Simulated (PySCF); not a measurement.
Li2 (SMILES [Li][Li]), singlet, geometry from GFN2-xTB (its bond is much shorter than the true one).

Input for PySCF:
```python
from pyscf import gto, scf, dft

mol = gto.Mole()
mol.atom = '''
    Li   -0.00000000   -0.00000000   -1.14955728
    Li    0.00000000    0.00000000    1.14955728
'''
mol.basis = 'cc-pvtz'
mol.verbose = 4
mol.build()

mf = dft.RKS(mol)
mf.xc = 'r2scan'
mf.kernel()
```

### Question
Give the number of basis functions at the level R2SCAN/cc-pVTZ.

### Answer
60

### Question
What is the computed HOMO-LUMO gap (R2SCAN/cc-pVTZ)?

### Answer
1.95 eV

### Question
Predict the HOMO energy from R2SCAN/cc-pVTZ.

### Answer
-3.34 eV

### Question
What is the computed total energy (R2SCAN/cc-pVTZ)?

### Answer
-14.9801 Eh
